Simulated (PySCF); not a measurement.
A species of formula C4H5F3 has this rotational fingerprint, computed with PBE0-D3(BJ)/def2-SVP geometry optimisation, gas phase (PySCF 2.14.0):

* Rotational constants: A = 3668, B = 2546, C = 1966 MHz
* Dipole components: |μa| = 1.10 D, |μb| = 1.47 D, |μc| = 1.29 D
* Inertial defect: -79.15 u·Å²
* κ: -0.32

Task: Which candidate fits, each taken in the one conformer that was computed?
A. `[CH2:1]=[CH:2][CH2:3][C:4]([F:5])([F:6])[F:7]` with C1–C2–C3–C4 128°
B. `FC(F)(F)C1CC1`
C. 1,1,2-trifluoro-2-methylcyclopropane (`FC1(F)C[C@]1(C)F`)

Result: C. It is C[C@]1(F)CC1(F)F, an asymmetric top, point group C1. The candidates at the same level (rigid rotor, commonest isotopes):

```tsv
SMILES	A (MHz)	B (MHz)	C (MHz)	μa (D)	μb (D)	μc (D)	Δ (u·Å²)	point group	rotor
C[C@]1(F)CC1(F)F	3668	2546	1966	1.10	1.47	1.29	-79.15	C1	asymmetric top
C=CCC(F)(F)F	5026	1647	1624	1.77	0.27	1.05	-96.37	C1	near-prolate asymmetric top
FC(F)(F)C1CC1	4466	2155	2029	2.21	0.00	0.70	-98.63	Cs	asymmetric top
```

`FC(F)(F)C1CC1` has A 22 % too high; `C=CCC(F)(F)F` has A 37 % too high. No structure here is proved a minimum.

Run times: 3 timed runs behind this (PBE0-D3(BJ)/def2-SVP geometry optimisation; inputs of 12 atoms) needed 35 to 66 s of wall time each, on one thread (processor not recorded).
